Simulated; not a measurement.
Gas-phase electronic energies from the program, PBE0-D4/def2-TZVP geometries. CCSD(T)/CBS is the MP2 limit (def2-TZVPP, def2-QZVPP) plus CCSD(T) − MP2 in def2-TZVPP, frozen cores. DFT in def2-TZVPP. B3LYP here is the variant with VWN-RPA as its local correlation; programs differ in this. One conformer a species, not always the lowest.

Consider the cleavage of the Si–Si bond: `[SiH3][SiH2]B1C[SiH2]1` + `C[SiH](O)S` → `C[SiH](O)S[SiH3]` + `[SiH3]B1C[SiH2]1`.

| level | ΔE (kJ/mol) | difference from CCSD(T)/CBS |
| --- | --- | --- |
| revPBE-D4 | -43.3 | 9.7 |
| B97M-V | -46.0 | 7.0 |
| PBE0-D4 | -44.8 | 8.2 |
| B3LYP | -46.4 | 6.6 |
| RPA@PBE/def2-TZVPP | -49.7 | 3.3 |
| CCSD/def2-SVP | -46.6 | 6.4 |
| SCS-MP2/def2-TZVPP | -58.7 | -5.7 |
| SCS-MP2/def2-QZVPP | -60.4 | -7.4 |
| HF/CBS(def2) | -59.4 | -6.4 |
| CCSD/CBS(def2) | -53.1 | -0.1 |
| CCSD(T)/CBS | -53.0 | 0 |

Largest T1 diagnostic among the species: 0.015.

The D4 term adds −4.0 kJ/mol with B3LYP and −1.9 kJ/mol with PBE0; it sums over pairs of atoms, weighted by their polarisabilities, and B3LYP, whose exchange is more repulsive, gets the larger term. From BLYP to BHLYP (50 % exact exchange), in def2-TZVPP and without D4, ΔE moves by −10.2 kJ/mol. Leaving LDA and LC-ωPBE aside and taking each functional with its dispersion term where it has one, the values, not all of them listed here, spread over 15.6 kJ/mol, from BHLYP-D4 to PBE-D4.

CCSD(T)/CBS has its own doubt, a few kJ/mol and more with outer-core shells, so smaller differences from it don't rank the levels.

Wall-clock times of runs on species here (10 to 14 atoms): revPBE-D4/def2-TZVPP single point (4 runs), 1.4 to 4.1 s each; CCSD(T)/def2-SVP single point (4 runs), 3.2 to 8 s each; MP2/def2-QZVPP single point (4 runs), 19 to 59 s each; CCSD(T)/def2-TZVPP single point (4 runs), 1.9 to 19 min each. They ran on 2 to 4 threads of various Arm Neoverse and Intel Xeon processors. The hosts were shared, and the program was a development build.
